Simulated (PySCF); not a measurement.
In(F)3(HOMe) (CH4F3InO), SMILES CO.[F][In]([F])[F] (of its parts, which are bonded in the computed structure), neutral, multiplicity 1.

The structure is a stationary point at PBE-D3(BJ)/def2-SVP. The structure was generated by enumeration; whether it is a known compound was not checked. The def2 effective core potentials stand for the cores of In; spin–orbit coupling is left out.

The numbers are results of PBE-D3(BJ)/def2-SVP in PySCF, not measurements.

Frequencies are harmonic and unscaled.

Computed vibrational spectrum:
```tsv
mode	ν (cm⁻¹)	IR (km/mol)	moving atoms (share of kinetic energy)
1	63	0.8	F 58 %, C 24 %, H 12 %
2	80	1.8	F 57 %, C 18 %, H 10 %, In 10 %
3	94	4.7	H 68 %, F 26 %
4	116	22.9	F 86 %
5	120	12.6	F 60 %, H 27 %, In 10 %
6	141	27.3	F 30 %, O 26 %, C 20 %, H 18 %
7	174	35.8	F 35 %, In 28 %, C 15 %, O 11 %, H 10 %
8	211	28.1	O 39 %, F 28 %, H 16 %, C 14 %
9	313	30.8	O 77 %, In 10 %, H 9 %
10	540	15.2	F 95 %
11	577	54.6	F 86 %, In 14 %
12	612	56.5	F 80 %, In 19 %
13	790	158.1	H 91 %
14	1009	83.3	C 49 %, O 44 %
15	1084	54.2	H 87 %, C 9 %
16	1141	0.6	H 77 %, C 18 %
17	1316	49.8	H 81 %, C 12 %
18	1410	1.8	H 91 %, C 9 %
19	1416	9.7	H 95 %
20	1436	10.7	H 96 %
21	2977	30.1	H 97 %
22	3079	4.2	H 90 %, C 10 %
23	3102	6.5	H 90 %, C 10 %
24	3421	186.7	H 94 %
```
